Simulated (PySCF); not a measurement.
Geometry:
```json
{"atom": "Nb1", "x (Å)": "0.051", "y (Å)": "0.011", "z (Å)": "-1.541"}
{"atom": "N2", "x (Å)": "-0.008", "y (Å)": "-0.004", "z (Å)": "0.189"}
{"atom": "C3", "x (Å)": "-0.056", "y (Å)": "-0.011", "z (Å)": "1.606"}
{"atom": "H4", "x (Å)": "0.311", "y (Å)": "0.945", "z (Å)": "2.017"}
{"atom": "H5", "x (Å)": "-1.088", "y (Å)": "-0.163", "z (Å)": "1.964"}
{"atom": "H6", "x (Å)": "0.570", "y (Å)": "-0.822", "z (Å)": "2.017"}
{"atom": "F7", "x (Å)": "1.859", "y (Å)": "0.022", "z (Å)": "-2.023"}
{"atom": "F8", "x (Å)": "-0.828", "y (Å)": "1.565", "z (Å)": "-2.100"}
{"atom": "F9", "x (Å)": "-0.811", "y (Å)": "-1.542", "z (Å)": "-2.129"}
```

Geometry: PBE0-D3(BJ)/def2-SVP; GIAO shifts from PySCF 2.14.0 with density-fitted response routines, gas phase, scalar relativity only through the core potential, averaged over equivalent atoms.

At wB97X-D/pcSseg-1 (def2-TZVP on Nb) (140 basis functions, 16 s wall time on 1 thread of an Arm Neoverse V2, shared host):
```
   atoms  δ (ppm)
      N2    411.7
      C3     53.3
H4/H5/H6     3.38
F7/F8/F9    119.2
```

Shifts are taken against calculated references (same method and geometry level): $^{15}$N (σref 263.98) vs NH3; TMS for $^{13}$C (σref 184.54), $^{1}$H (σref 31.38); CFCl3 for $^{19}$F (σref 187.16).

Q: Predict the values at PBE0/pcSseg-1 (def2-TZVP on Nb) on the same geometry.

A: 
```
   atoms  δ at PBE0/pcSseg-1 (def2-TZVP on Nb)  change
      N2                                 412.3    +0.6
      C3                                  54.3    +1.0
H4/H5/H6                                  3.51   +0.13
F7/F8/F9                                 126.1    +6.9
```

Shifts are taken against calculated references (same method and geometry level): NH3 for $^{15}$N (σ = 265.67 ppm); $^{13}$C (σ = 184.41 ppm) and $^{1}$H (σ = 31.27 ppm) vs TMS; $^{19}$F (σ = 177.25 ppm) against CFCl3.

The largest change is at F7/F8/F9 (fluorine bonded to Nb). Cost: 140 basis functions, 12 s wall time on 1 thread of an Arm Neoverse V2, shared host.

Nb is described by an effective core potential, so it has no shielding of its own here; spin–orbit effects on the atoms bonded to it, which can be large, are absent, and the values of these neighbours are rough. Unscaled 19F shifts against computed CFCl3 carry errors that often reach 10 to 50 ppm. Experimental scales use liquid or dissolved standards, which lie at an offset from isolated NH3 (liquid NH3: subtract about 20 ppm). Unscaled 15N shifts of sp2 nitrogen come out 20 to 40 ppm too high even then.
